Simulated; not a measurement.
A geometry optimisation was started from the structure below. GeH6, start shape: pentagonal pyramidal.

```xyz
7

Ge     0.0000     0.0000    -0.0692
H      0.0000     0.0000     1.5244
H      1.5782     0.0000    -0.2910
H      0.4877     1.5009    -0.2910
H     -1.2768     0.9276    -0.2910
H     -1.2768    -0.9276    -0.2910
H      0.4877    -1.5009    -0.2910
```
Charge 0, spin multiplicity 1.

Question: Where does a relaxation with Hartree-Fock/def2-TZVP, restricted take it?

Answer: After 26 energy evaluations the energy has fallen by 10.24 eV and it ends as separated GeH4 + H2 (closest contact H3···H7 4.0 Å), SMILES [GeH4].[H][H]. Against the intended bonding: No longer counted as bonds: Ge1–H6 (1.59 → 4.53 Å), Ge1–H7 (1.59 → 4.47 Å). Newly counted as bonds: H6–H7 (1.86 → 0.74 Å). The end point (C1): very flat minimum (lowest mode 10 cm⁻¹; its symmetry is not resolved).

Final geometry:
```xyz
7

Ge     0.3524     1.2105     0.2231
H      0.1778     0.5679     1.6054
H      1.4143     0.4372    -0.5697
H      0.8006     2.6684     0.3910
H     -0.9819     1.1705    -0.5333
H     -1.2266    -2.9808    -0.4401
H     -0.5366    -3.0737    -0.6762
```

Distances between the pieces and their soft modes are only loosely converged. Bonds are judged by distance (1.2 times the sum of covalent radii, 1.32 for bridging hydrogen, 1.5 where pieces are held stiffly; atoms across a flat four-ring of two O, N, S or halogen bridges, and doubly bridged s-block atoms, are not joined).
